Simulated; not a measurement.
A set of 12 reactions (substitution), with CCSD(T)/CBS values in kJ/mol:

```
                                                             reaction     ΔE
                          `B/C=C(\O)CN` + H–F → `B/C=C(/O)F` + CH₃NH₂   26.3
                                     `CCCSC` + CH₃SH → `CCSC` + `CSC`    3.5
                            `CCCCCCCS` + `C=CS` → `C=CSCC` + `CCCCCS`   -8.6
                                  `O=C(S)CO` + NH₃ → `NC(=O)CO` + H₂S  -29.8
                           `ClCC(Cl)CCl` + HCl → `ClCC(Cl)Cl` + `CCl`   42.7
                             `C=C(S)CF` + H₂Se → `C=C(S)C[SeH]` + H–F  -49.2
                    `OC(O)(F)O[SiH3]` + NH₃ → `NC(O)(O)F` + `O[SiH3]`   -5.9
                      `C[C](=N)[SnH3]` + H₂S → `N=[C](S)[SnH3]` + CH₄   -7.4
`CNC1C[SiH2]1` + `NC(=O)[SiH2]Cl` → `CNC(=O)[SiH2]Cl` + `NC1C[SiH2]1`   -6.7
                  `[CH3][AlH][CH2]F` + H₂S → `[CH3][AlH][CH2]S` + H–F  -88.6
                       `O=C(F)c1ccccc1` + HCl → `Clc1ccccc1` + `O=CF`   60.5
                       `[SiH3]O/C=C\Br` + HI → `Br/C=C/I` + `O[SiH3]`  -27.4
```

Calculated with an electronic-structure code (gas phase, PBE0-D4/def2-TZVP geometries, no zero-point term in ΔE). CBS: MP2 limit from def2 TZ/QZ plus the TZ coupled-cluster correction, frozen cores. This one scheme is used for every species. Double bonds are as drawn, so ΔE can hold a change between cis and trans. DFT in def2-TZVPP. B3LYP here is the variant with VWN-RPA as its local correlation; programs differ in this. Elements past krypton have def2 core potentials. For Br, I, Se, Sn outer-core shells are correlated without core-valence functions, which leaves a few kJ/mol of doubt a bond. Scalar relativity is left out up to krypton. One conformer a species, not always the lowest. Close contacts that the SMILES don't draw, and that count in the energies: S···Al 2.50 Å in `[CH3][AlH][CH2]S`.

(1) Give the mean, mean absolute and largest difference (level minus CCSD(T)/CBS, kJ/mol) for: PBE-D4, r2SCAN-D4, PBE0-D4, B3LYP-D4, ωB97X-V, B2PLYP, PBE, PBE0, HF/def2-TZVPP, MP2/def2-TZVPP, SCS-MP2/def2-TZVPP, HF/def2-QZVPP, MP2/def2-QZVPP, HF/CBS(def2). (Best estimate.)

The largest T1 diagnostic in the set is 0.016, for `O=CF` (customary mark 0.02).

CCSD(T)/CBS is a level of theory with its own doubt, and the functionals carry their triple-zeta basis error, so these figures describe this set and don't rank the functionals.

## Answers

(1) Computed: 
```tsv
level	mean	mean absolute	largest
PBE-D4	-2.1	6.4	-16.5
r2SCAN-D4	-0.6	6.7	-22.3
PBE0-D4	-0.7	4.5	-14.3
B3LYP-D4	0.7	7.1	18.0
ωB97X-V	2.1	7.4	20.9
B2PLYP	-0.2	6.4	-17.6
PBE	-2.3	8.6	-23.7
PBE0	-0.9	6.6	-20.7
HF/def2-TZVPP	5.6	16.3	41.7
MP2/def2-TZVPP	-2.5	3.9	-12.1
SCS-MP2/def2-TZVPP	-0.6	1.7	-5.2
HF/def2-QZVPP	5.6	16.4	41.8
MP2/def2-QZVPP	-3.5	5.1	-15.0
HF/CBS(def2)	5.6	16.5	41.8
```

Wall-clock times of runs on species here (2 to 24 atoms): PBE-D4/def2-TZVPP single point (41 runs), 0.2 to 13 s each on 2 to 4 threads, plus one NVIDIA H100 GPU for 7 of the runs; B3LYP-D4/def2-TZVPP single point (41 runs), 0.25 to 19 s each on 2 to 4 threads, plus one NVIDIA H100 GPU for 7 of the runs; MP2/def2-QZVPP single point (30 runs), 4.1 to 68 s each on 2 to 4 threads, plus one NVIDIA H100 GPU for 7 of the runs; PBE0-D4/def2-TZVP vibrational analysis (29 runs), 1.2 s to 5.3 min each on 2 to 4 threads, plus one NVIDIA H100 GPU for 3 of the runs. They ran on various AMD EPYC, Arm Neoverse and Intel Xeon processors (where recorded). Some hosts and some GPUs were shared, so the times are rough. The program was a development build.
